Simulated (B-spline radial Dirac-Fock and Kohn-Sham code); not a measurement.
# Electron momentum distribution of No⁶²⁺: Compton profiles

System: No⁶²⁺, [Kr] 4d4.

Calculated with a radial atomic solver, using the impulse approximation on configuration-average Dirac-Fock orbitals. pz is in atomic units of momentum; subshell profiles are per electron, for a selection of subshells; open shells are spread over both j values by their weights.

| pz | J total | J 3d3/2 | J 4s1/2 | J 4p3/2 | J 4d5/2 |
| --- | --- | --- | --- | --- | --- |
| 3.4 | 1.214 | 0.0208 | 0.0525 | 0.0548 | 0.0433 |
| 4.9 | 1.107 | 0.0208 | 0.0324 | 0.0462 | 0.0421 |
| 7 | 0.9216 | 0.0207 | 0.0156 | 0.0286 | 0.0365 |
| 9.9 | 0.6877 | 0.0202 | 0.0112 | 0.0106 | 0.0222 |
| 14 | 0.4810 | 0.0180 | 0.00892 | 0.00613 | 0.00661 |
| 20 | 0.3009 | 0.0126 | 0.00227 | 0.00396 | 0.00280 |
| 29 | 0.1494 | 0.00525 | 0.00122 | 0.000656 | 0.00199 |
| 41 | 0.06752 | 0.00131 | 0.000524 | 0.000452 | 0.000541 |
| 58 | 0.02732 | 0.000195 | 6.75e-05 | 0.000227 | 7.21e-05 |
| 83 | 0.01043 | 1.85e-05 | 3.70e-05 | 5.05e-05 | 5.51e-06 |

Problem. What is the peak value J(0), and which subshell contributes most to it?

Solution. J(0) = 1.315. The 4p3/2 subshell gives the largest part, 18 %.

Mean momentum ⟨p⟩ by subshell (a.u.): 1s1/2 138, 2s1/2 49.0, 2p1/2 62.9, 2p3/2 46.8, 3s1/2 24.1, 3p1/2 28.5, 3p3/2 23.9, 3d3/2 28.4, 3d5/2 27.2, 4s1/2 14.4, 4p1/2 16.2, 4p3/2 14.5, 4d3/2 16.4, 4d5/2 15.9.
